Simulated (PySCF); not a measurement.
cis-PtH2(CNMe)2, C₄H₈N₂Pt (singlet state).
Bonds: Pt1–C4, Pt1–C10, C4–N5, N5–C6, C10–N11, N11–C12. Hydrogens: H2, H3 on Pt1; H7, H8, H9 on C6; H13, H14, H15 on C12.

Computed by this run: PBE0-D3(BJ)/def2-SVP geometry optimisation, gas phase, def2 core potentials past Kr in PySCF; density fitting, grid level 1; the optimiser is geomeTRIC in internal coordinates, started from a GFN2-xTB structure with every atom displaced at random (about 0.03 Å).

Step 2: E = -10491.4529 eV
```
atom  x, y, z in Å  |  force x, y, z in eV/Å
Pt1     1.2329    1.2516    0.0011   -0.109  -0.052  -0.023
H2      2.8413    1.3488   -0.0275   -0.002   0.138   0.008
H3      1.3014    2.8570   -0.0685    0.122   0.100   0.004
C4     -0.7369    1.4452    0.0056    0.150  -0.129  -0.011
N5     -1.8941    1.6117   -0.0088   -0.234   0.134   0.047
C6     -3.2651    1.9299    0.0098    0.164  -0.118   0.028
H7     -3.3981    3.0207   -0.0305   -0.033   0.010  -0.017
H8     -3.7285    1.5457    0.9313    0.003   0.027  -0.003
H9     -3.7715    1.4690   -0.8504   -0.017   0.032  -0.031
C10     1.4744   -0.7009    0.0436   -0.081  -0.248  -0.027
N11     1.6746   -1.8550    0.0297    0.054   0.055   0.016
C12     2.0004   -3.2213    0.0083   -0.275   0.042  -0.032
H13     3.0854   -3.3510   -0.0794    0.125  -0.046   0.029
H14     1.5115   -3.7161   -0.8453    0.044   0.040  -0.029
H15     1.6399   -3.7114    0.9252    0.088   0.015   0.041
```

Step 3: E = -10491.4629 eV
```
atom  x, y, z in Å  |  force x, y, z in eV/Å
Pt1     1.2409    1.2654   -0.0031    0.051  -0.050   0.000
H2      2.8419    1.4238   -0.0302    0.010  -0.017   0.002
H3      1.3829    2.8644   -0.0642   -0.059   0.071   0.006
C4     -0.7307    1.4363    0.0081   -0.105   0.001  -0.032
N5     -1.8906    1.6009   -0.0032    0.109   0.033   0.051
C6     -3.2604    1.9075    0.0119   -0.040  -0.022  -0.035
H7     -3.4039    2.9986   -0.0285   -0.008  -0.028   0.000
H8     -3.7300    1.5228    0.9314    0.032   0.013  -0.042
H9     -3.7647    1.4524   -0.8564    0.035   0.028   0.055
C10     1.4644   -0.6987    0.0352   -0.074  -0.030  -0.026
N11     1.6587   -1.8528    0.0245    0.047  -0.025   0.005
C12     1.9740   -3.2206    0.0071    0.093   0.025   0.043
H13     3.0649   -3.3575   -0.0733   -0.064   0.003   0.000
H14     1.4926   -3.7154   -0.8484   -0.021   0.001  -0.027
H15     1.6272   -3.7032    0.9331   -0.006  -0.002  -0.001
```

Question: Estimate the geometry and energy of step 4. (The exact step hangs on the optimiser's Hessian estimate; all steps are aligned on step 3, rigid shifts and turns removed.)

Answer: E = -10491.4650 eV, largest force 0.073 eV/Å
```
atom  x, y, z in Å  |  force x, y, z in eV/Å
Pt1     1.2324    1.2548   -0.0046   -0.003   0.026  -0.005
H2      2.8348    1.4074   -0.0315    0.009  -0.001   0.002
H3      1.3482    2.8620   -0.0608   -0.004  -0.033   0.009
C4     -0.7370    1.4361    0.0076    0.006  -0.053  -0.026
N5     -1.8944    1.6099   -0.0018    0.001   0.063   0.037
C6     -3.2623    1.9228    0.0116   -0.014  -0.020  -0.018
H7     -3.4032    3.0137   -0.0264    0.000  -0.003   0.000
H8     -3.7323    1.5375    0.9290    0.002   0.002  -0.006
H9     -3.7661    1.4715   -0.8567    0.007   0.005   0.011
C10     1.4593   -0.7098    0.0311   -0.033   0.006  -0.023
N11     1.6636   -1.8622    0.0227    0.037   0.009   0.017
C12     1.9896   -3.2270    0.0087    0.014  -0.001   0.003
H13     3.0799   -3.3574   -0.0724   -0.020   0.004   0.000
H14     1.5098   -3.7244   -0.8474    0.000  -0.004   0.000
H15     1.6449   -3.7110    0.9348   -0.002  -0.001  -0.002
```

The energy changes by -0.0021 eV. The first-order estimate −F·Δx gives -0.0040 eV and the mean of the old and new forces, exact on a quadratic surface, -0.0023 eV. The step makes an angle of 78° with the force vector and moves no atom by more than 0.035 Å.

What follows is the cost of the whole optimisation. Time: 80 s wall; peak memory 0.57 GiB. Hardware: one thread, Arm Neoverse V2 (aarch64) (shared host).
